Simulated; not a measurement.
Geometry (Å), basis def2-SVPD:
```xyz
1

Cs     0.00000     0.00000     0.00000
```

Output of a run of the program:

```
Functional definition: HF
integrals: 0.00 GiB planned
145 factors; integrals over basis functions are off by at most 3.4e-5 eV
mean field: 0.04 GiB planned
mean field evaluation 1: about -536.7952 eV, gradient 1.5e-1 eV
mean field evaluation 2: about -536.7953 eV, gradient 1.5e-1 eV
mean field evaluation 4: about -536.7954 eV, gradient 1.5e-4 eV
mean field evaluation 8: about -536.7953 eV, gradient 1.5e-1 eV
mean field evaluation 16: about -536.7954 eV, gradient 1.0e-4 eV
mean field evaluation 32: about -536.7954 eV, gradient 2.6e-5 eV
mean field -536.79536157 eV, -19.7268656847 hartree, gradient 4.8e-7 eV, S^2 0.000000; 3 other end points of the search recorded, 0 dependent functions left out
4 core orbitals not correlated
reference -536.79536157 eV, -19.7268656847 hartree; 0, 0 occupied and 23, 23 virtual orbitals, 145 factors
Total energy: -536.79536157 eV, -19.7268656847 hartree
```

Q: Write an input that produces this run.

A: This is not unique; one that fits is 
Input:
```yaml
crystal:
  periodic: [false, false, false]
  atoms:
    - {symbol: Cs, position_ang: [0.00000000, 0.00000000, 0.00000000]}
basis:
  gaussian:
    orbitals: def2-SVPD
total_charge: 1
magnetization: {spin_polarized: false}
correlation: {method: ccsd_t, electrons: outside_noble_gas}
scf: {lower_state_search: full}
```
